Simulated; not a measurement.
All-electron atom: Rn LI in [Kr]. All-electron calculation, scalar-relativistic Kohn-Sham, r2SCAN, spin-polarised, spherical densities, finite nucleus; meta-GGA in the generalised Kohn-Sham scheme; Fermi nuclear charge, rms radius 5.6915 fm. Program: a radial shooting solver on a logarithmic mesh with Libxc functionals.

Unscreened Slater integrals over Kohn-Sham orbitals (cm^-1). They are taken over the spin-up orbitals. Empty in this configuration: 4d.

F0(4p,4p): 587010
F2(4p,4p): 304860
F0(4p,4s): 597160
G1(4p,4s): 401470
F0(4p,3d): 742390
F2(4p,3d): 216640
G1(4p,3d): 69798
G3(4p,3d): 71023
F0(4p,4d): 589350
F2(4p,4d): 300860
G1(4p,4d): 371340
G3(4p,4d): 239120
F0(4s,4s): 608400
F0(4s,3d): 760810
G2(4s,3d): 73528
F0(4s,4d): 600020
G2(4s,4d): 298260
F0(3d,3d): 1348800
F2(3d,3d): 691500
F4(3d,3d): 445940
F0(3d,4d): 757320
F2(3d,4d): 230150
F4(3d,4d): 116840
G0(3d,4d): 72438
G2(3d,4d): 93693
G4(3d,4d): 74287
F0(4d,4d): 593720
F2(4d,4d): 301940
F4(4d,4d): 206230

The calculation behind this needed 0.14 s of wall time on one thread (processor not recorded).
